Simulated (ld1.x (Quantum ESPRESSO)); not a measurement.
thorium (Th): excitation energies, all-electron against TM

* Element: thorium (Th)
* Generator: ld1.x (Quantum ESPRESSO) 7.5
* Type: norm-conserving Troullier–Martins (Kleinman–Bylander form)
* Functional: PBEsol
* Relativity: scalar-relativistic
* Frozen core: [Xe] 4f14 5d10 6s2
* Valence charge: 10
* Reference configuration: 5f0 6p6 6d2 7s2 7p0
* Partial waves: 6p (bound): rc 2.05 bohr; 6d (bound): rc 4.20 bohr; 5f (bound, empty): rc 1.95 bohr; 7s (bound): rc 2.70 bohr
* Local potential: the s channel
* Core correction: Bessel-smoothed model core inside 1.30 bohr

Energies are relative to the spin-unpolarised reference configuration 5f0 6p6 6d2 7s2 7p0; without spin polarisation the order of configurations can differ from experiment.

```csv
valence configuration,charge,ΔE all-electron (eV),error AE − PS (meV)
5f0 6p6 6d2 7s1 7p0,+1,6.930,+0.6
5f0 6p6 6d2 7s0 7p0,+2,19.133,-25
5f0 6p6 6d2 7s1.5 7p0,+0.5,2.832,-0.1
5f0 6p6 6d2 7s0 7p1,+1,10.994,-400
5f0 6p6 6d0 7s0 7p0,+4,65.066,-81
5f0 6p6 6d3 7s1 7p0,0,1.437,-11
```

(1) What are ΔE and the potential's error for 5f0 6p6 6d1 7s0 7p0?

Answers

(1) ΔE = 37.944 eV all-electron; the error (AE − PS) is -40 meV.

Run time: the run behind this needed 2.8 s (wall time) on one thread (processor not recorded).
